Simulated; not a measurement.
The gradient vanishes at this geometry of Cl3O2Re, reached from a planar start meant as the dioxo complex ReO2Cl3. The two oxygens bonded during the relaxation, so this is the side-on peroxo isomer, Re(O2)Cl3.

```xyz
6

Re     0.0239     0.0736     0.0000
Cl     2.2801    -0.2705     0.0000
Cl     0.7192     2.2135     0.0000
Cl    -2.0036     1.1213     0.0000
O     -1.1787    -1.3516     0.0000
O      0.1592    -1.7863     0.0000
```
Charge 0, spin multiplicity 1.

**Question.** Is this stationary point a minimum or a saddle point for PBE0-D3(BJ)/def2-TZVP with def2 ECPs, restricted? Give the evidence from the Hessian.

**Answer.** First-order saddle, 96i cm⁻¹. Modes (cm⁻¹): 96i, 126, 211, 211, 232, 297, 340, 380, 415, 628, 640, 1043. The lowest imaginary mode moves mainly Cl3, O5, O6, Cl2, Cl4. Stepping along it and relaxing lowers the energy by 1.04 eV: the bonds are kept, in a shape that is five-coordinate with largest angles of 128° and 128°, with a peroxo O–O bond of 1.43 Å (that point against this one: Cl–Re 2.19/2.25 against 2.25/2.28 Å; sorted bond angles differing by up to 59°; Cl–Re–O–O torsions 44/107/147° against 0/180°), and the point group is then Cs (minimum). The finite-difference Hessian keeps the D3 coordination weights fixed. Another start of this set ends 3.49 eV lower than the final point (the dioxo isomer, with no O–O bond; distorted trigonal bipyramidal, trans Cl/Cl; C2v). Spin–orbit coupling is left out, which matters for heavy atoms.
